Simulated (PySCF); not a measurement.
Geometry (Å), X unknown:
| atom | x | y | z |
| --- | --- | --- | --- |
| X1 | 0.03 | 0.01 | 0.00 |
| N2 | 0.00 | -0.01 | 2.37 |
| C3 | 0.00 | -0.01 | 3.52 |
| C4 | 0.02 | -0.02 | 4.96 |
| H5 | 0.54 | 0.87 | 5.33 |
| H6 | 0.54 | -0.91 | 5.32 |
| H7 | -1.01 | -0.02 | 5.35 |
| N8 | -0.01 | 0.01 | -2.36 |
| C9 | -0.03 | 0.01 | -3.51 |
| C10 | -0.06 | 0.01 | -4.96 |
| H11 | -0.68 | -0.82 | -5.32 |
| H12 | 0.96 | -0.11 | -5.34 |
| H13 | -0.47 | 0.96 | -5.32 |
| F14 | 1.91 | 0.02 | 0.52 |
| F15 | -1.87 | 0.00 | 0.46 |
| F16 | 0.04 | 1.90 | -0.48 |
| F17 | 0.06 | -1.88 | -0.48 |

Total charge 0, multiplicity 1, PBE0-D3(BJ)/def2-SVP geometry.

GIAO shieldings of the other atoms, PBE0, x2c-TZVPall-2c with free s on X and pcSseg-1 elsewhere, two-component X2C with screened spin–orbit coupling, gas phase (PySCF).

```tsv
atoms	spin-free (ppm)	with spin–orbit (ppm)
F14/F15/F16/F17	100.3	96.8
N2/N8	10.7	3.7
C3/C9	63.1	62.5
C4/C10	183.0	183.5
H5/H6/H7/H11/H12/H13	29.09	29.13
```

The difference holds spin–orbit coupling and the nuclei's own spin-dependent field terms, which count from fluorine on.

What is X, and roughly what is its own shielding with spin–orbit coupling?

## Answers

X is hafnium (Hf); σ = 8489 ppm at X1. The compound is `CC#[N]->[Hf]([F])([F])([F])([F])<-[N]#CC`, C4H6F4HfN2.

Time and hardware: of two timed runs behind this (inputs of 17 atoms), the shorter took 5.2 min of wall time and the longer 20 min, on one thread of Arm Neoverse V2. The hosts were shared, so the times are rough.
